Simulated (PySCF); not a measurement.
**Working out the ionisation energy of Np**

Np [Rn] 5f4 6d1 7s2 (high-spin determinant) → Np⁺ [Rn] 5f4 6d1 7s1 (high-spin determinant). Computed with PySCF 2.14 in cc-pVDZ-X2C, with scalar relativity by spin-free X2C-1e. Frozen: [Xe] 4f14 5d10. Energies in hartree (1 hartree = 27.21139 eV):

```json
{"part": "UHF", "Np (lower)": "-28763.436502", "Np⁺ (upper)": "-28763.253599"}
{"part": "CCSD correlation", "Np (lower)": "-0.373774", "Np⁺ (upper)": "-0.336043"}
{"part": "(T)", "Np (lower)": "-0.017794", "Np⁺ (upper)": "-0.013011"}
```

Q: What does Hartree-Fock give?

A: (-28763.253599) − (-28763.436502) = 0.182903 hartree = 4.977 eV.

Q: What do CCSD and CCSD(T) give?

A: The CCSD correlation energies differ by 0.037731 hartree = 1.027 eV and the triples by 0.004783 hartree = 0.130 eV, so CCSD gives 6.004 eV and CCSD(T) 6.134 eV.

A first-order spin-orbit estimate adds -0.030 eV to CCSD(T) (valence), giving 6.104 eV against 6.266 eV (measured; NIST Atomic Spectra Database, ionization energies).

One determinant can mix LS terms or lose the atom's symmetry, so its energy needn't be that of a pure term.

A double-zeta basis recovers only part of the correlation energy.

The coupled-cluster amplitudes are large, so a single reference is strained.

What remains against the reference includes basis incompleteness, the frozen core and higher excitations.
